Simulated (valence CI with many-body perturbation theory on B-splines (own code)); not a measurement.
Pa85+: key properties

Level of theory: relativistic CI+MBPT: four valence electrons over a frozen Dirac-Fock core [He], a basis of 9 s, 9 p, 8 d, 6 f, 3 g, 1 h functions for each j, with the one-electron correlation potential Σ1, the two-electron term Σ2, the three-electron term Σ3, Breit, model QED; selected CI, second order for the rest, scaled by the run's own slope (own B-spline code, finite nucleus).

The last digits are not significant, and no measured levels were compared; by estimate large intervals hold to a few tenths of a per cent, small ones and those within an open d or f shell to about a per cent.

Levels are named by their leading jj configuration (3d3/2^4 stands for four electrons in 3d with j = 3/2), which in mixed levels can hold well under half, so a name can repeat and another be missing.

Rates and lifetimes use the calculated energies. Strong lines usually hold to 10 to 20 %, long lifetimes can be off by a factor of two.

(1) What is the ground level?

(2) What are the static dipole polarisabilities of the lowest levels?

(3) How well does LS coupling describe the low levels?

(4) Where does the other parity begin?

(5) Name the longest-lived excited levels whose lifetime is computed, and their main decay.

Answers

(1) (2s^2 2p1/2^2) J=0, composition 67 % 2s2 2p2 3P + 33 % 2s2 2p2 1S.

(2) (2s^2 2p1/2^2) J=0 2.04e-05 bohr³, of which the core gives 7.70e-08.

(3) Among the lowest 20 levels the leading LS term, summed over configurations, holds 67 % on average. For single configurations the figures are 67 % in LS and 100 % in jj coupling. Terms mix most in the J = 1 level at 318.3 Ry, where the leading one holds 32 %.

(4) At (2s 2p1/2^2 2p3/2) J=2, 309.6 Ry.

(5) (2s^2 2p1/2 2p3/2) J=2 at 279.0 Ry lives 241 ps, mostly by E2 to (2s^2 2p1/2^2) J=0; (2s 2p1/2^2 2p3/2) J=2 at 309.6 Ry lives 17.0 ps, mostly by E1 to (2s^2 2p1/2 2p3/2) J=1; (2s^2 2p1/2 2p3/2) J=1 at 277.8 Ry lives 3.21 ps, mostly by M1 to (2s^2 2p1/2^2) J=0.

The calculation behind this took 29 s of wall time on one thread of Arm Neoverse N1. The host was shared with other jobs.
